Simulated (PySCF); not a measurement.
C2H7N2, multiplicity 2. Atoms are numbered in the order given.

```xyz
11

N      1.9127    -0.0696    -0.4511
C      0.7226    -0.1869     0.3269
C     -0.5791     0.1997    -0.3701
N     -1.7070     0.0005     0.5154
H      1.6708    -0.3671    -1.4090
H      0.8390     0.3933     1.2618
H      0.6192    -1.2447     0.6570
H     -0.7065    -0.4542    -1.2513
H     -0.4716     1.2335    -0.7647
H     -1.6703     0.6648     1.2869
H     -2.5817     0.1809     0.0286
```
Charge 0, spin multiplicity 2.

The structure is a stationary point at PBE0-D3(BJ)/def2-SVP. The isomer is the one that the SMILES or the coordinates give; other isomers of the formula were not compared. The values are those of a single conformer.

The numbers are results of PySCF with PBE/def2-TZVP, not measurements.

ESP charges are fitted to the potential on shells at 1.4 to 2.0 van der Waals radii. Atomic charges (e):

| atom | Löwdin | ESP fit | Mulliken spin |
|---|---|---|---|
| N1 | -0.04 | ___ | 0.94 |
| C2 | -0.39 | 0.44 | -0.05 |
| C3 | -0.37 | ___ | 0.03 |
| N4 | -0.16 | -0.99 | 0.00 |
| H5 | 0.14 | 0.29 | -0.03 |
| H6 | 0.13 | -0.02 | 0.01 |
| H7 | 0.16 | 0.02 | 0.09 |
| H8 | 0.13 | ___ | 0.00 |
| H9 | 0.11 | ___ | 0.01 |
| H10 | 0.15 | ___ | 0.00 |
| H11 | 0.15 | ___ | 0.00 |

Question: Complete the blanks. (An estimate is asked for; the answer gives what the named calculation found.)

Answer: 
- N1, ESP fit: -0.66
- C3, ESP fit: 0.15
- H8, ESP fit: 0.03
- H9, ESP fit: -0.01
- H10, ESP fit: 0.35
- H11, ESP fit: 0.39

Computed Mayer and Wiberg (Löwdin basis) orders of the bonds:
| bond | Mayer | Wiberg |
|---|---|---|
| N1–C2 | 1.19 | 1.69 |
| C2–C3 | 0.98 | 1.24 |
| C3–N4 | 1.05 | 1.48 |
| N1–H5 | 0.92 | 0.97 |
| C2–H6 | 0.94 | 0.85 |
| C2–H7 | 0.90 | 0.81 |
| C3–H8 | 0.93 | 0.86 |
| C3–H9 | 0.95 | 0.87 |
| N4–H10 | 0.93 | 0.95 |
| N4–H11 | 0.93 | 0.95 |
